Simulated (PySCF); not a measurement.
Method: delta-SCF UKS SCAN, pcX-2 on the ionised atom, pcseg-1 elsewhere, spin-free X2C in PySCF 2.14.0. Geometries: GFN2-xTB; isolated species, one conformer each. Values against the vacuum level.

Task: Order these sites by rising C 1s binding energy.
A. C7 in `[N:1]#[C:2][C@@:3]1([F:4])[C:5]([F:6])=[C:7]1[Cl:8]`
B. C3 in `[C-:1]#[N+:2][C:3]#[CH:4]`
C. Carbon in `OCCO` (C2H6O2)

Result: C (292.37 eV), B (293.17 eV), A (293.70 eV).

The highest is bonded to Cl, C (double bond) and C, the lowest to O, C and 2 H; the range is 1.33 eV.

1 of these hole states is spin-contaminated (⟨S²⟩ 0.87, against 0.75; counted from 0.85) and less certain.

---

Level of theory: delta-SCF UKS SCAN, pcX-2 on the ionised atom, pcseg-1 elsewhere, spin-free X2C (PySCF 2.14.0). Geometries: PBE0-D3(BJ)/def2-SVP; isolated species, one conformer each. Values against the vacuum level.

**Question.** Rank by computed C 1s binding energy, lowest first.
A. C7 in `[CH:1]1=[CH:2][C@H:3]2[C@H:4]3[CH:5]=[CH:6][C@@H:7]1[C@@H:8]23`
B. C3 in `[OH:1][CH2:2][C@H:3]1[CH2:4][O:5]1`
C. C2 in `[CH3:1][CH2:2][O:3][CH:4]=[O:5]`
D. C3 in `[CH3:1][CH2:2][CH2:3][CH2:4][NH:5][CH3:6]`

**Answer.** D (290.33 eV), A (290.75 eV), B (292.40 eV), C (292.68 eV).

The highest is bonded to O, C and 2 H, the lowest to 2 C and 2 H; the range is 2.35 eV.

Timing: 7 timed runs behind this (inputs of 5 to 19 atoms) needed 5.5 to 72 s of wall time each (median 33 s), on one thread of Arm Neoverse V1 (where recorded). Some hosts were shared, so the times are rough.
